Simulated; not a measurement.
Reactions of C2H7BO, SMILES `CBCO`.

Program: an electronic-structure code. Geometries: PBE0-D4/def2-TZVP. ΔE: electronic, gas phase. CCSD(T)/CBS adds triple-zeta CCSD(T) − MP2 to the extrapolated MP2 energy (def2 sets, frozen cores). This one scheme is used for every species. Functionals use def2-TZVPP. def2 core potentials past Kr. For Ge, In, Se, Te outer-core shells are correlated without core-valence functions, which leaves a few kJ/mol of doubt a bond. Scalar relativity is left out up to krypton. One conformer a species, not always the lowest. Close contacts that the SMILES don't draw, and that count in the energies: O···B 1.68 Å in `BCO`.

```csv
reaction,CCSD(T)/CBS(def2) (eV)
`CBCO` + H₂Te → `OC[TeH]` + `BC`,0.36
`CBCO` + H₂ → `BC` + CH₃OH,-0.14
`CBCO` + `[AlH3]` → `OC[BH][AlH2]` + CH₄,0.32
`CBCO` + `[SiH3]N[SiH3]` → `CBN([SiH3])[SiH3]` + CH₃OH,-1.21
`CBCO` + `CNC` → `CBN(C)C` + CH₃OH,?
`CBCO` + `FC1([SiH3])BO1` → `OCBF` + `CC1([SiH3])BO1`,?
`CBCO` + `[Cl][InH][SeH]` → `C[Se][InH][Cl]` + `BCO`,?
`CBCO` + `[F][Ge][SH]` → `C[S][Ge][F]` + `BCO`,0.64
`CBCO` + `BC` → `BCCBC` + H₂O,-0.51
`CBCO` + `NBO` → `OBNCO` + `BC`,0.52
```

Question: Fill in the missing values. (An estimate is asked.)

Answer: The calculation gave: `CBCO` + `CNC` → `CBN(C)C` + CH₃OH: -1.55 eV; `CBCO` + `FC1([SiH3])BO1` → `OCBF` + `CC1([SiH3])BO1`: -1.89 eV; `CBCO` + `[Cl][InH][SeH]` → `C[Se][InH][Cl]` + `BCO`: +0.57 eV.

Largest T1 diagnostic: 0.016, for `FC1([SiH3])BO1`.

Wall times of runs on species here: PBE0-D4/def2-TZVP vibrational analysis (22 runs), 0.15 s to 3.6 min each. They ran on 2 to 4 threads of various AMD EPYC, Arm Neoverse and Intel Xeon processors (where recorded), plus one NVIDIA H100 GPU for 2 of the runs. Some shared hosts and GPUs; development build.
